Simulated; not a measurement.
Species: BH (charge 0, triplet). This is the excited ³Π state; the ground state of BH is the closed-shell singlet, whose electron affinity is much smaller than the values here. 
Structure (B3LYP-D3(BJ)/def2-TZVP minimum search):
SMILES: [BH]
```xyz
2

B      0.0000     0.0000    -0.1987
H      0.0000     0.0000     0.9933
```
Charge 0, spin multiplicity 3.

Property: vertical electron affinity (to the doublet state of charge -1; a negative value means that the extra electron is unbound and the number depends on the basis; each state is the SCF solution reached for its spin; the UHF <S^2> is 1.15 for the doublet (pure: 0.75); for the doublet T1 is 0.118), in eV. Conventions: valence correlation only, UHF/UKS for unpaired electrons, spin-orbit terms neglected. Non-relativistic. Anions need diffuse functions: plain sets have none, and the def2-D sets add few, on some elements no p functions. CBS(X,Y): correlation extrapolated as X^-3; Hartree-Fock from the larger set. The bracket is a focal-point correction in the basis named.

| level | program | vertical electron affinity (eV) |
|---|---|---|
| HF/def2-TZVPPD | unnamed code | -0.11 |
| PBE/def2-TZVPD | unnamed code | 1.16 |
| PBE0/def2-TZVPD | unnamed code | 1.06 |
| wB97M-V/def2-TZVPD | unnamed code | (withheld) |
| wB97X-V/def2-TZVPD | unnamed code | 1.19 |
| SCS-MP2/def2-TZVPPD | unnamed code | 0.83 |
| SCS-MP2/def2-QZVPPD | unnamed code | (withheld) |
| CCSD/def2-SVPD | unnamed code | 0.70 |
| CCSD/aug-cc-pVTZ | unnamed code | 1.24 |
| CCSD/def2-TZVPPD | unnamed code | (withheld) |
| CCSD(T)/def2-QZVPPD | unnamed code | 1.25 |
| RI-MP2/CBS(aug-cc-pVTZ,aug-cc-pVQZ)+[CCSD(T)-MP2]/aug-cc-pVDZ | unnamed code | 1.39 |
| RI-MP2/CBS(aug-cc-pVTZ,aug-cc-pVQZ)+[CCSD(T)-MP2]/aug-cc-pVTZ | unnamed code | (withheld) |
| RI-MP2/CBS(aug-cc-pVTZ,aug-cc-pVQZ)+[CCSD(T)-MP2]/aug-cc-pVQZ | unnamed code | (withheld) |
| CCSD(T)/CBS(aug-cc-pVTZ,aug-cc-pVQZ) | unnamed code | 1.36 |

What belongs in the gaps?


- wB97M-V/def2-TZVPD, vertical electron affinity (eV): 1.26
- SCS-MP2/def2-QZVPPD, vertical electron affinity (eV): 0.95
- CCSD/def2-TZVPPD, vertical electron affinity (eV): 1.07
- RI-MP2/CBS(aug-cc-pVTZ,aug-cc-pVQZ)+[CCSD(T)-MP2]/aug-cc-pVTZ, vertical electron affinity (eV): 1.38
- RI-MP2/CBS(aug-cc-pVTZ,aug-cc-pVQZ)+[CCSD(T)-MP2]/aug-cc-pVQZ, vertical electron affinity (eV): 1.37
